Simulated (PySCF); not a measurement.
Compound: Au(C2H4)Cl, C2H4AuCl (singlet state).
Z-matrix (Å and degrees, PBE0-D3(BJ)/def2-SVP geometry), rows numbered from 1:
```
Au
C   1  2.1584
C   2  1.3865  1   71.27
H   2  1.0947  1  106.77  3   117.61
H   2  1.0947  1  106.78  3  -117.63
H   3  1.0947  1  106.78  2   117.61
H   3  1.0947  1  106.77  2  -117.64
Cl  1  2.2668  2  161.27  3  -179.94
```

Computed at PBE0/pcSseg-1 (def2-TZVP on Au) (PySCF, non-relativistic but for the core potentials past Kr), with Q(35Cl) = −0.0817 b: Cl8, 35Cl (I = 3/2): χzz = -40.20 MHz, η = 0.245.

Question: Find the zero-field quadrupole resonance frequencies of 35Cl at Cl8.

Answer: From ν = (|χ|/2)√(1 + η²/3): ν = 20.30 MHz (chlorine bonded to Au). For 37Cl the ratio of quadrupole moments, 0.7881, gives 16.00 MHz.

In a crystal, neighbours and librations shift these lines. Isolated species at its PBE0-D3(BJ)/def2-SVP geometry, gas phase. Atoms past krypton carry effective core potentials; spin–orbit coupling is left out. The small basis limits the accuracy of the gradients.

Run time: the PBE0/pcSseg-1 Au:def2-TZVP NMR shielding run behind this (8 atoms in its input) needed 7.7 s on one thread (processor not recorded).
